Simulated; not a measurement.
All-electron atom: Cm LXVII in [Ar] 3d10 4s2.

All-electron calculation, Dirac Kohn-Sham, exchange-only PBE, spin-unpolarised, spherical densities, finite nucleus; Fermi nuclear charge, rms radius 5.8153 fm. Program: a radial shooting solver on a logarithmic mesh with Libxc functionals.

Energy parts (eV):
| part | energy |
|---|---|
| total | -746157.56 |
| kinetic | 957293.64 |
| electron-nucleus | -1806643.84 |
| Hartree | 112665.17 |
| exchange | -9472.53 |

Orbitals (lengths in bohr, moments of r in powers of bohr; <r^-3> diverges for s and p1/2; r(90%) holds 90 % of the orbital's charge):
1s1/2: occ. 2; eigenvalue (eV) -132682.7; <r^2> 0.0002318; r(90%) 0.0238; <r^4> 1.559e-07
2s1/2: occ. 2; eigenvalue (eV) -28601.78; <r^2> 0.003374; r(90%) 0.0838; <r^4> 0.00002046
2p1/2: occ. 2; eigenvalue (eV) -27821.11; <r^2> 0.002296; r(90%) 0.0722; <r^4> 0.00001149
2p3/2: occ. 4; eigenvalue (eV) -23056.19; <r^-3> 41560; <r^2> 0.003443; r(90%) 0.0864; <r^4> 0.00002327
3s1/2: occ. 2; eigenvalue (eV) -10238.29; <r^2> 0.02112; r(90%) 0.200; <r^4> 0.0006720
3p1/2: occ. 2; eigenvalue (eV) -9889.397; <r^2> 0.01879; r(90%) 0.191; <r^4> 0.0005583
3p3/2: occ. 4; eigenvalue (eV) -8728.492; <r^-3> 11080; <r^2> 0.02422; r(90%) 0.216; <r^4> 0.0009034
3d3/2: occ. 4; eigenvalue (eV) -8196.226; <r^-3> 1987; <r^2> 0.01789; r(90%) 0.191; <r^4> 0.0005487
3d5/2: occ. 6; eigenvalue (eV) -7961.711; <r^-3> 1493; <r^2> 0.01930; r(90%) 0.198; <r^4> 0.0006274
4s1/2: occ. 2; eigenvalue (eV) -5094.739; <r^2> 0.08057; r(90%) 0.379; <r^4> 0.009017
4p1/2: occ. 0; eigenvalue (eV) -4940.426; <r^2> 0.07768; r(90%) 0.375; <r^4> 0.008537
4p3/2: occ. 0; eigenvalue (eV) -4527.782; <r^-3> 4118; <r^2> 0.09293; r(90%) 0.408; <r^4> 0.01210
5s1/2: occ. 0; eigenvalue (eV) -3047.215; <r^2> 0.2210; r(90%) 0.616; <r^4> 0.06540

The highest occupied level is 4s1/2 at -5094.7 eV. The density falls to 0.001 e/bohr^3 at r = 0.66 bohr. The electron density at the nucleus is 8.678e+06 e/bohr^3. For comparison, the ionisation energy in NIST's Atomic Spectra Database is 5110 eV (theoretical). In exact Kohn-Sham theory the highest level is minus the ionisation energy, but local and semilocal functionals leave it too shallow, through self-interaction and a potential that decays too fast; potentials with the right tail come closer. Summed over all electrons, <r^2> = 0.5508 bohr^2, which gives a Langevin (diamagnetic) susceptibility term of -0.436 x 10^-6 cm^3/mol.

The calculation behind this took 0.07 s of wall time on one thread (processor not recorded).
